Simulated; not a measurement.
Reactions of CH₃BClFZn, SMILES `[F][Zn][CH2]BCl`.

Gas-phase electronic energies from the program, PBE0-D4/def2-TZVP geometries. CBS: MP2 limit from def2 TZ/QZ plus the TZ coupled-cluster correction, frozen cores. This one scheme is used for every species. DFT in def2-TZVPP. Elements past krypton have def2 core potentials. For Sn outer-core shells are correlated without core-valence functions, which leaves a few kJ/mol of doubt a bond. Scalar relativity is left out up to krypton. One conformer a species, not always the lowest. Close contacts that the SMILES don't draw, and that count in the energies: Cl···Al 2.55 Å in `[CH3][Al]([CH3])[O]BCl`; O···B 1.66 Å in `BC(O)O`; O···B 1.70 Å in `BC(O)OBCl`.

```
                                                                              reaction  PBE-D4 (eV)  PBE0-D4 (eV)  CCSD(T)/CBS(def2) (eV)
                      `[F][Zn][CH2]BCl` + `[F][ZnH]` → `Cl[BH][ZnH]` + `F[CH2][Zn][F]`         2.67          2.75                    2.90
                         `[F][Zn][CH2]BCl` + `N[SiH3]` → `NBCl` + `[F][Zn][CH2][SiH3]`        -0.69         -0.67                   -0.62
                                                `[F][Zn][CH2]BCl` → `B[CH](Cl)[Zn][F]`         1.71          1.78                    1.79
                                     `[F][Zn][CH2]BCl` + H–F → `F[CH2][Zn][F]` + `BCl`         1.62          1.71                    1.76
             `[F][Zn][CH2]BCl` + `O[SiH2][SiH3]` → `[SiH3][SiH2]OBCl` + `[CH3][Zn][F]`        -1.04         -1.03                   -1.06
                   `[F][Zn][CH2]BCl` + `C[O][SnH3]` → `C[O][Zn][F]` + `ClB[CH2][SnH3]`         0.18          0.16                    0.10
                       `[F][Zn][CH2]BCl` + `[SiH3]CS` → `SCBCl` + `[F][Zn][CH2][SiH3]`         0.27          0.26                    0.25
`[F][Zn][CH2]BCl` + `[CH3][Al]([CH3])[OH]` → `[CH3][Al]([CH3])[O]BCl` + `[CH3][Zn][F]`        -1.30         -1.29                   -1.29
                                          `[F][Zn][CH2]BCl` + H₂ → `[F][ZnH]` + `CBCl`        -0.03         -0.07                    0.00
                           `[F][Zn][CH2]BCl` + `BC(O)O` → `BC(O)OBCl` + `[CH3][Zn][F]`        -0.85         -0.86                   -0.91
```

Largest T1 diagnostic: 0.018, for `[F][ZnH]`.

Wall times of runs on species here (2 to 13 atoms): PBE-D4/def2-TZVPP single point (24 runs), 0.1 to 8 s each on 2 to 4 threads, plus one NVIDIA H100 GPU for one of the runs; PBE0-D4/def2-TZVPP single point (24 runs), 0.05 to 9.6 s each on 2 to 4 threads, plus one NVIDIA H100 GPU for one of the runs; CCSD(T)/def2-TZVPP single point (16 runs), 0.1 s to 3.5 min each on 2 to 4 threads, plus one NVIDIA H100 GPU for 2 of the runs; PBE0-D4/def2-TZVP vibrational analysis (17 runs), 0.15 s to 4.7 min each on 2 to 4 threads. They ran on various AMD EPYC, Arm Neoverse and Intel Xeon processors (where recorded). Some hosts and some GPUs were shared with other jobs. The program was a development build.
